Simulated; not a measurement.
## One arrangement of a pair

The pair of C$_{3}$H$_{9}$S⁺ (SMILES C[S+](C)C, atoms 1–13) and CBrF$_{3}$ (SMILES FC(F)(F)Br, atoms 14–18), both closed shells, in one local arrangement (a lower one may exist), relaxed at PBE0-D4/def2-TZVP:

C1  (0.946, -1.042, -1.381)
S2  (-0.252, 0.188, -1.869)
C3  (-1.707, -0.292, -0.953)
C4  (0.301, 1.646, -1.000)
H5  (0.627, -1.992, -1.812)
H6  (1.011, -1.108, -0.296)
H7  (1.903, -0.753, -1.817)
H8  (-1.476, -0.403, 0.106)
H9  (-2.460, 0.480, -1.114)
H10  (-2.059, -1.233, -1.376)
H11  (-0.441, 2.426, -1.173)
H12  (0.414, 1.441, 0.063)
H13  (1.250, 1.947, -1.445)
F14  (-0.531, 0.677, 2.441)
C15  (0.423, -0.157, 2.846)
F16  (0.679, 0.057, 4.108)
F17  (1.511, 0.098, 2.124)
Br18  (-0.140, -1.979, 2.549)
(Å)

Program: an electronic-structure code. Basis: def2-TZVPPD, with def2-QZVPPD for the basis limit. Cores are frozen in the correlated methods. Filled d shells of the heavier atoms are correlated. The def2 sets are not built for correlating such inner shells, so the correlated values are less sure here. B3LYP uses VWN-RPA correlation. Extrapolation: Hartree–Fock as exp(−7.88 √X), correlation as X^−2.97. Interaction energies count from these two fragments, frozen as in the pair, with the counterpoise correction; negative means bound.

(1) What is the interaction energy by CCSD(T) at an estimated basis limit (MP2 extrapolated from triple and quadruple zeta, plus CCSD(T) − MP2 in triple zeta)? (To be estimated.)

The T1 diagnostic stays at or below 0.011.

## Answers

(1) By the calculation: -18.0 kJ/mol. Hartree–Fock alone gives -1.6 kJ/mol at the basis limit. It counts from the two fragments frozen as in the pair.

The same quantity by other methods in triple zeta, and each one's difference from that estimate:
```csv
method,E_int (kJ/mol),difference
PBE-D4,-19.6,-1.6
revPBE-D4,-17.8,0.3
BLYP-D4,-18.2,-0.2
r2SCAN-D4,-17.6,0.4
B97M-V,-18.9,-0.9
PBE0-D4,-18.6,-0.6
B3LYP-D4,-18.6,-0.5
HSE06-D4,-18.5,-0.5
wB97X-V,-18.6,-0.6
wB97M-V,-18.3,-0.2
B2PLYP,-10.3,7.8
HF,-1.6,16.5
MP2,-17.0,1.1
CCSD,-14.3,3.7
CCSD(T),-16.7,1.4
```
Differences are method less estimate.

Basis-set superposition shift (counterpoise-corrected less uncorrected): CCSD(T) 7.3; MP2 7.1; HF 0.8; PBE0-D4 0.8; wB97M-V 0.8 kJ/mol.

For scale, one of the runs: CCSD(T)/def2-TZVPPD, 529 basis functions (an equivalent command: `dft run in.yaml --threads 11 --backend cuda`). Time: 51 s of wall clock on 11 CPU threads and one NVIDIA H100; the host was shared. Peak host memory: 1.1 GiB.
